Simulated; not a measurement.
BiI$_{2}$, doublet, at a GFN2-xTB geometry (such geometries of metal compounds can be far from the true shape) (the spin is typed, not shown lowest) (core potentials on Bi, I); B3LYP/def2-SVP.

This input is right and runs as meant.

Here is a job for the program.
Input:
```yaml
crystal:
  periodic: [false, false, false]
  atoms:
    - {symbol: Bi, position_ang: [0.89619474, 0.44438201, 0.28746279]}
    - {symbol: I, position_ang: [-1.04089611, 1.21333620, -1.58129724]}
    - {symbol: I, position_ang: [-0.36257867, -1.90925520, 1.13111966]}
basis:
  gaussian:
    orbitals: def2-SVP
hamiltonian:
  xc: b3lyp
magnetization: {spin_polarized: true, initial_magnetization: 1}
```

It converges to -810.37944 Eh.

Edit:
```diff
 magnetization: {spin_polarized: true, initial_magnetization: 1}
+total_charge: 0.5
```

What happens when this is run?

The charge isn't a whole number. The program stops before any SCF cycle: `Error: invalid value for 'total_charge': a molecule in open space takes a whole number`.

Edit:
```diff
   xc: b3lyp
-magnetization: {spin_polarized: true, initial_magnetization: 1}
```

What does the program do after this edit?

The magnetization block was left out for an open shell. The run ends without an error, but with the result of another method (restricted open-shell): -810.37893 Eh against -810.37944 Eh for the correct input (0.318 kcal/mol).

Edit:
```diff
   atoms:
-    - {symbol: Bi, position_ang: [0.89619474, 0.44438201, 0.28746279]}
+    - {symbol: Bi, position: [0.89619474, 0.44438201, 0.28746279]}
```

What happens when this is run?

position was typed without its unit. The program stops before any SCF cycle: `Error: invalid value for 'crystal.atoms': an atom of a molecule in open space has symbol and position_ang alone`.

Edit:
```diff
   xc: b3lyp
-magnetization: {spin_polarized: true, initial_magnetization: 1}
+magnetization: {spin_polarized: true, initial_magnetization: 2}
```

Predict the outcome of the edited job.

initial_magnetization was given the multiplicity, not the unpaired electrons. The program stops before any SCF cycle: `Error: a molecule whose nuclei and cores have a total charge of 73 cannot have a net charge of 0 together with 2 unpaired electrons`.
